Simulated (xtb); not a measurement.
xtb input (GFN-FF):

```bash
xtb mol.xyz --gfnff --opt tight --chrg 0 --uhf 0
```
mol.xyz:
```
15

F     -2.66562461    -0.25989536     0.61891449
C     -1.52099583    -0.35208718    -0.13725476
C     -0.62795023    -1.51566396     0.31483191
C      0.82458309    -1.05002657     0.14419751
F      1.53596995    -1.85517778    -0.68018959
F      1.47402617    -1.01287857     1.33454533
C      0.74687818     0.39689293    -0.43705694
F      1.75400830     1.18693137    -0.05147842
F      0.73750499     0.32300522    -1.79214310
C     -0.64328672     0.89412868     0.02242028
F     -0.56827008     1.25470402     1.32665027
F     -1.07263255     1.95549188    -0.68702087
H     -1.81195422    -0.43423731    -1.18546488
H     -0.80962260    -1.70966514     1.37086440
H     -0.80863407    -2.42518839    -0.25173074
```

Output:

```
           -------------------------------------------------
          |                Calculation Setup                |
           -------------------------------------------------

          ==================== Thresholds ====================
          CN  :   150.00000
          rep :   500.00000
          disp:  2500.00000
          HB1 :   250.00000
          HB2 :   450.00000

          Pauling EN used:
          Z : 1  EN :  2.20
          Z : 6  EN :  2.55
          Z : 9  EN :  3.98
          electric field strengths (au): 0.000

           -------------------------------------------------
          |           Force Field Initialization            |
           -------------------------------------------------

          distances ...
          ----------------------------------------
          generating topology and atomic info file ...
          pair mat ...
          computing topology distances matrix with Floyd-Warshall algo ...
          making topology EEQ charges ...
          #fragments for EEQ constrain: 1
          ----------------------------------------
          generating topology and atomic info file ...
          pair mat ...
          computing topology distances matrix with Floyd-Warshall algo ...
          making topology EEQ charges ...
          #fragments for EEQ constrain: 1
          rings ...
          # BATM   140
          # H in HB   3

  atom   neighbors  erfCN metchar sp-hybrid imet pi  qest     coordinates
    1  F       1    0.98   0.00         0    0    0  -0.159   -5.037300   -0.491131    1.169579
    2  C       4    3.50   0.00         3    0    0   0.084   -2.874266   -0.665348   -0.259374
    3  C       4    3.50   0.00         3    0    0  -0.031   -1.186654   -2.864190    0.594946
    4  C       4    3.50   0.00         3    0    0   0.192    1.558236   -1.984263    0.272494
    5  F       1    0.98   0.00         0    0    0  -0.153    2.902563   -3.505778   -1.285372
    6  F       1    0.98   0.00         0    0    0  -0.153    2.785506   -1.914063    2.521925
    7  C       4    3.50   0.00         3    0    0   0.187    1.411395    0.750019   -0.825918
    8  F       1    0.98   0.00         0    0    0  -0.142    3.314595    2.242975   -0.097280
    9  F       1    0.98   0.00         0    0    0  -0.142    1.393682    0.610391   -3.386660
   10  C       4    3.50   0.00         3    0    0   0.189   -1.215636    1.689658    0.042368
   11  F       1    0.98   0.00         0    0    0  -0.148   -1.073875    2.371047    2.507006
   12  F       1    0.98   0.00         0    0    0  -0.148   -2.026982    3.695344   -1.298281
   13  H       1    0.97   0.00         0    0    0   0.137   -3.424097   -0.820590   -2.240204
   14  H       1    0.97   0.00         0    0    0   0.143   -1.529965   -3.230799    2.590558
   15  H       1    0.97   0.00         0    0    0   0.143   -1.528097   -4.582942   -0.475702

          #atoms :   15
          #bonds :   15
          #angl  :   30
          #tors  :   45
          #nmol  :   1
[...]
C3-C4=1.5413         C3-H14=1.0943        C3-H15=1.0943        C4-C3=1.5413         C4-F5=1.3391         C4-F6=1.3394
C4-C7=1.5566         F5-C4=1.3391         F6-C4=1.3394         C7-C4=1.5566         C7-F8=1.3356         C7-F9=1.3360
C7-C10=1.5498        F8-C7=1.3356         F9-C7=1.3360         C10-C2=1.5425        C10-C7=1.5498        C10-F11=1.3362
C10-F12=1.3373       F11-C10=1.3362       F12-C10=1.3373       H13-C2=1.1028        H14-C3=1.0943        H15-C3=1.0943
 C  H  Rav=1.0971 sigma=0.0040  Rmin=1.0943  Rmax=1.1028     3
 C  C  Rav=1.5445 sigma=0.0081  Rmin=1.5325  Rmax=1.5566     5
 F  C  Rav=1.3364 sigma=0.0026  Rmin=1.3311  Rmax=1.3394     7

 selected bond angles (degree)
 --------------------
C3-C2-F1=111.55                C10-C2-F1=110.35               C10-C2-C3=106.60               H13-C2-F1=107.78
H13-C2-C3=112.10               H13-C2-C10=108.43              C4-C3-C2=107.65                H14-C3-C2=109.34
H14-C3-C4=108.97               H15-C3-C2=112.55               H15-C3-C4=110.08               H15-C3-H14=108.21
F5-C4-C3=110.15                F6-C4-C3=109.79                F6-C4-F5=110.99                C7-C4-C3=106.59
C7-C4-F5=109.68                C7-C4-F6=109.54                F8-C7-C4=110.56                F9-C7-C4=109.60
F9-C7-F8=111.42                C10-C7-C4=105.29               C10-C7-F8=110.37               C10-C7-F9=109.42
C7-C10-C2=104.97               F11-C10-C2=109.76              F11-C10-C7=109.87              F12-C10-C2=110.31
F12-C10-C7=110.29              F12-C10-F11=111.45

 selected dihedral angles (degree)
 ---------------------------------
C4-C3-C2-F1=224.81            C4-C3-C2-C10=345.33           C4-C3-C2-H13=103.83           H14-C3-C2-F1=343.04
H14-C3-C2-C10=103.56          H14-C3-C2-H13=222.06          H15-C3-C2-F1=103.33           H15-C3-C2-C10=223.85
H15-C3-C2-H13=342.35          F5-C4-C3-C2=237.09            F5-C4-C3-H14=118.61           F5-C4-C3-H15=  0.09
F6-C4-C3-C2=114.58            F6-C4-C3-H14=356.10           F6-C4-C3-H15=237.58           C7-C4-C3-C2=356.01
C7-C4-C3-H14=237.54           C7-C4-C3-H15=119.02           F8-C7-C4-C3=140.14            F8-C7-C4-F5=259.38
F8-C7-C4-F6= 21.42            F9-C7-C4-C3=263.35            F9-C7-C4-F5= 22.58            F9-C7-C4-F6=144.62
C10-C7-C4-C3= 20.94           C10-C7-C4-F5=140.18           C10-C7-C4-F6=262.22           C7-C10-C2-F1=148.90
C7-C10-C2-C3= 27.61           C7-C10-C2-H13=266.73          F11-C10-C2-F1= 30.87          F11-C10-C2-C3=269.59
F11-C10-C2-H13=148.71         F12-C10-C2-F1=267.69          F12-C10-C2-C3=146.41          F12-C10-C2-H13= 25.53
C2-C10-C7-C4=330.18           C2-C10-C7-F8=210.85           C2-C10-C7-F9= 87.90           F11-C10-C7-C4= 88.13
F11-C10-C7-F8=328.80          F11-C10-C7-F9=205.85          F12-C10-C7-C4=211.36          F12-C10-C7-F8= 92.04
F12-C10-C7-F9=329.08
           -------------------------------------------------
          |                Final Singlepoint                |
           -------------------------------------------------
         :::::::::::::::::::::::::::::::::::::::::::::::::::::
         ::                     SUMMARY                     ::
         :::::::::::::::::::::::::::::::::::::::::::::::::::::
         :: total energy              -2.097404765502 Eh    ::
         :: gradient norm              0.000189252144 Eh/a0 ::
         ::.................................................::
         :: bond energy               -2.133008311516 Eh    ::
         :: angle energy               0.001781145534 Eh    ::
         :: torsion energy             0.006630880038 Eh    ::
         :: repulsion energy           0.138741470137 Eh    ::
Note: The following floating-point exceptions are signalling: IEEE_UNDERFLOW_FLAG IEEE_DENORMAL
normal termination of xtb
         :: electrostat energy        -0.092058029437 Eh    ::
         :: dispersion energy         -0.008648955028 Eh    ::
         :: HB energy                 -0.000005751014 Eh    ::
         :: XB energy                  0.000000000000 Eh    ::
         :: bonded atm energy         -0.010837214215 Eh    ::
         :: external energy            0.000000000000 Eh    ::
         :: add. restraining           0.000000000000 Eh    ::
         :: total charge               0.000000000000 e     ::
         :::::::::::::::::::::::::::::::::::::::::::::::::::::

           -------------------------------------------------
          |                Property Printout                |
           -------------------------------------------------

molecular dipole:
                 x           y           z       tot (Debye)
 q only:       -1.098      -1.492      -0.163       4.725
           -------------------------------------------------
          |                Geometry Summary                 |
           -------------------------------------------------

      molecular mass/u    :      196.0663239
   center of mass at/Å    :        0.0363569       0.0401544       0.0023054
  moments of inertia/u·Å² :        0.3997412E+03   0.5487960E+03   0.6639039E+03
rotational constants/cm⁻¹ :        0.4217136E-01   0.3071748E-01   0.2539167E-01

 * 12 selected distances

     #   Z          #   Z                                           value/Å
     1   9 F        2   6 C                                       1.3311010
     2   6 C        3   6 C                                       1.5324622
     3   6 C        4   6 C                                       1.5413335 (max)
     4   6 C        5   9 F                                       1.3391356
     4   6 C        6   9 F                                       1.3394161
     7   6 C        8   9 F                                       1.3356221
     7   6 C        9   9 F                                       1.3360174
    10   6 C       11   9 F                                       1.3362334
    10   6 C       12   9 F                                       1.3372564
     2   6 C       13   1 H                                       1.1028164
     3   6 C       14   1 H                                       1.0943408
     3   6 C       15   1 H                                       1.0942850 (min)

 * 3 distinct bonds (by element types)

   Z      Z             #   av. dist./Å        max./Å        min./Å
   1 H    6 C           3     1.0971474     1.1028164     1.0942850
   6 C    6 C           2     1.5368978     1.5413335     1.5324622
   6 C    9 F           7     1.3363974     1.3394161     1.3311010

optimized geometry written to: xtbopt.xyz

           -------------------------------------------------
          | TOTAL ENERGY               -2.097404765502 Eh   |
          | GRADIENT NORM               0.000189252144 Eh/α |
           -------------------------------------------------
########################################################################
[WARNING] Runtime exception occurred
-1- gfnff_setup: Could not read topology file.
########################################################################

------------------------------------------------------------------------
------------------------------------------------------------------------
 total:
 SCF:
 ANC optimizer:
```
